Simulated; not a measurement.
Results of a calculation; reference values are marked as such.
Po2+, 82 electrons, occupied as [Hg] 6p2.

Code: a radial shooting solver on a logarithmic mesh with Libxc functionals. Model: scalar-relativistic Kohn-Sham, BP86, spin-polarised, spherical densities, finite nucleus; open shells are filled with parallel spins first (spin-orbit coupling, left out, can overturn this in heavy ions); Fermi nuclear charge, rms radius 5.5628 fm.

Energy parts (eV):
total: -603736.63
kinetic: 686709.93
electron-nucleus: -1508909.75
Hartree: 229472.50
exchange-correlation: -11009.31

Orbitals (lengths in bohr, moments of r in powers of bohr; r(90%) holds 90 % of the orbital's charge):
orbital,occ.,eigenvalue (eV),<r>,r(90%),<r^2>
1s up,1,-93239.63,0.01554,0.0285,0.0003356
1s down,1,-93239.59,0.01554,0.0285,0.0003356
2s up,1,-16844.67,0.06539,0.102,0.005075
2s down,1,-16844.65,0.06539,0.102,0.005075
2p up,3,-14377.95,0.05967,0.0974,0.004358
2p down,3,-14377.93,0.05967,0.0974,0.004358
3s up,1,-4102.468,0.1687,0.248,0.03258
3s down,1,-4102.446,0.1687,0.248,0.03258
3p up,3,-3399.773,0.1711,0.256,0.03395
3p down,3,-3399.748,0.1711,0.256,0.03395
3d up,5,-2703.008,0.1551,0.240,0.02814
3d down,5,-2702.985,0.1551,0.240,0.02814
4s up,1,-968.2316,0.3701,0.530,0.1545
4s down,1,-968.1930,0.3701,0.530,0.1545
4p up,3,-737.9231,0.3954,0.572,0.1775
4p down,3,-737.8820,0.3954,0.572,0.1775
4d up,5,-477.5024,0.4143,0.616,0.1979
4d down,5,-477.4563,0.4143,0.616,0.1979
4f up,7,-191.7018,0.4290,0.677,0.2190
4f down,7,-191.6498,0.4289,0.677,0.2189
5s up,1,-190.2641,0.8092,1.15,0.7330
5s down,1,-190.1539,0.8092,1.15,0.7329
5p up,3,-124.6547,0.9205,1.32,0.9541
5p down,3,-124.5417,0.9200,1.32,0.9525
5d up,5,-51.6423,1.172,1.75,1.581
5d down,5,-51.3506,1.165,1.73,1.558
6s up,1,-34.6919,1.978,2.84,4.378
6s down,1,-33.3385,1.962,2.82,4.314
6p up,2,-21.9860,2.463,3.55,6.798
6p down,0,-20.3999,2.477,3.60,6.911
7s up,0,-10.6847,4.473,6.37,22.36

The highest occupied level is 6p up at -21.986 eV. The spin density at the nucleus is -15.58 e/bohr^3 (1s -0.90, 2s 0.31, 3s 0.31, 4s 0.14, 5s 0.68, 6s -16.12). For comparison, the ionisation energy in NIST's Atomic Spectra Database is 27 eV (semi-empirical). In exact Kohn-Sham theory the highest level is minus the ionisation energy, but local and semilocal functionals leave it too shallow, through self-interaction and a potential that decays too fast; potentials with the right tail come closer.

Timing: the run behind this took 0.33 s of wall time on one thread (processor not recorded).
